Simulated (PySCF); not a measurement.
Molfile (atoms numbered from 1):
```
C3H11N3Si
     RDKit          3D

 18 18  0  0  0  0  0  0  0  0999 V2000
    3.0303    0.3571    0.0275 N   0  0  0  0  0  0  0  0  0  0  0  0
    2.0309   -0.5279   -0.5772 C   0  0  0  0  0  0  0  0  0  0  0  0
    0.3157   -0.3509    0.2324 Si  0  0  0  0  0  4  0  0  0  0  0  0
   -0.8989   -1.2496   -0.5902 N   0  0  0  0  0  0  0  0  0  0  0  0
   -2.1407   -0.5092   -0.5685 C   0  0  0  0  0  0  0  0  0  0  0  0
   -1.7541    0.9604   -0.7150 C   0  0  0  0  0  0  0  0  0  0  0  0
   -0.5331    1.1349    0.0422 N   0  0  0  0  0  0  0  0  0  0  0  0
    3.0992    0.1560    1.0196 H   0  0  0  0  0  0  0  0  0  0  0  0
    2.7214    1.3207   -0.0533 H   0  0  0  0  0  0  0  0  0  0  0  0
    2.0120   -0.3080   -1.6461 H   0  0  0  0  0  0  0  0  0  0  0  0
    2.4097   -1.5450   -0.4732 H   0  0  0  0  0  0  0  0  0  0  0  0
    0.4495   -0.5597    1.6891 H   0  0  0  0  0  0  0  0  0  0  0  0
   -1.0218   -2.2421   -0.4803 H   0  0  0  0  0  0  0  0  0  0  0  0
   -2.7909   -0.8278   -1.3884 H   0  0  0  0  0  0  0  0  0  0  0  0
   -2.6795   -0.6519    0.3780 H   0  0  0  0  0  0  0  0  0  0  0  0
   -2.5431    1.6112   -0.3239 H   0  0  0  0  0  0  0  0  0  0  0  0
   -1.6053    1.1978   -1.7765 H   0  0  0  0  0  0  0  0  0  0  0  0
   -0.1103    2.0402   -0.0726 H   0  0  0  0  0  0  0  0  0  0  0  0
  1  2  1  0
  2  3  1  0
  3  4  1  0
  4  5  1  0
  5  6  1  0
  6  7  1  0
  7  3  1  0
  1  8  1  0
  1  9  1  0
  2 10  1  0
  2 11  1  0
  3 12  1  0
  4 13  1  0
  5 14  1  0
  5 15  1  0
  6 16  1  0
  6 17  1  0
  7 18  1  0
M  END
```

Geometry: GFN2-xTB; GIAO absolute shieldings from PySCF, gas phase, non-relativistic, averaged over equivalent atoms.

At PBE0/pcSseg-1 (181 basis functions, 23 s wall time on 1 thread of an Arm Neoverse V1, shared host):
```
  atoms  σ (ppm)
  N4/N7    241.2
     N1    254.3
  C5/C6    139.9
     C2    151.3
    Si3    364.1
    H12    26.68
H14/H17    28.36
H15/H16    28.39
H10/H11    29.43
H13/H18    31.56
  H8/H9    31.75
```

What do these become at BP86/def2-SVPD?

Answers


```
  atoms  σ at BP86/def2-SVPD  change
  N4/N7                240.3    -0.9
     N1                253.3    -1.0
  C5/C6                146.2    +6.3
     C2                156.1    +4.8
    Si3                417.6   +53.5
    H12                26.08   -0.60
H14/H17                28.33   -0.03
H15/H16                28.35   -0.04
H10/H11                29.40   -0.03
H13/H18                31.38   -0.18
  H8/H9                31.71   -0.04
```

The largest change is at Si3 (silicon bonded to C, 2 N, H, in a 5-membered ring). Cost: 232 basis functions, 2.1 min wall time on 1 thread of an Intel Xeon, shared host.
